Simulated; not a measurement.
The americium ion Am38+, 57 electrons, occupied as [Kr] 4d10 4f11.

Calculated with a radial shooting solver on a logarithmic mesh with Libxc functionals: scalar-relativistic Kohn-Sham, LB94 model potential, spin-polarised, spherical densities, finite nucleus; open shells are filled with parallel spins first (spin-orbit coupling, left out, can overturn this in heavy ions); Fermi nuclear charge, rms radius 5.9048 fm.

Energy parts (hartree):
part                   energy
kinetic            35426.9425
electron-nucleus  -72508.6973
Hartree             7931.1376
(The LB94 potential has no energy functional, so no total or exchange-correlation energy is given.)

Orbitals (lengths in bohr, moments of r in powers of bohr; <r^-3> diverges for s and p1/2):
orbital  occ.  eigenvalue (hartree)  <r^-3>      <r^2>
1s down     1             -4673.659       -  0.0002382
1s up       1             -4673.658       -  0.0002382
2s down     1             -926.6244       -   0.003539
2s up       1             -926.6191       -   0.003539
2p down     3             -770.7091   54880   0.003216
2p up       3             -770.7046   54880   0.003216
3s up       1             -273.3568       -    0.02258
3s down     1             -273.3335       -    0.02257
3p up       3             -230.3311   13550    0.02444
3p down     3             -230.2971   13560    0.02442
3d up       5             -194.8745    1464    0.02036
3d down     5             -194.8536    1465    0.02034
4s up       1             -105.1267       -     0.1003
4s down     1             -104.9239       -     0.1004
4p up       3             -90.73518    3820     0.1160
4p down     3             -90.54574    3812     0.1162
4d up       5             -77.06533   389.3     0.1221
4d down     5             -76.87994   388.4     0.1223
4f up       7             -63.23073   92.76     0.1102
4f down     4             -63.04852   92.82     0.1104
5s up       0             -54.52171       -     0.3380
5s down     0             -54.43153       -     0.3386
5p up       0             -48.78325    1415     0.3904
5p down     0             -48.70159    1412     0.3912

The highest occupied level is 4f down at -1715.6 eV. For comparison, the ionisation energy in NIST's Atomic Spectra Database is 1650 eV (theoretical). In exact Kohn-Sham theory the highest level is minus the ionisation energy; the functional's error, spin-orbit coupling or QED terms that a run lacks, the filling of open shells and the uncertainty of a tabulated value can all part the two. Spin moment in Bohr magnetons: 3. The density falls to 0.001 e/bohr^3 at r = 1.01 bohr. The electron density at the nucleus is 8.749e+06 e/bohr^3 (large components only). The spin density at the nucleus is -21.39 e/bohr^3 (1s 0.16, 2s 5.01, 3s -72.40, 4s 45.84). Summed over all electrons, <r^2> = 3.754 bohr^2, which gives a Langevin (diamagnetic) susceptibility term of -2.97 x 10^-6 cm^3/mol.

The calculation behind this took 0.29 s on one thread (processor not recorded).
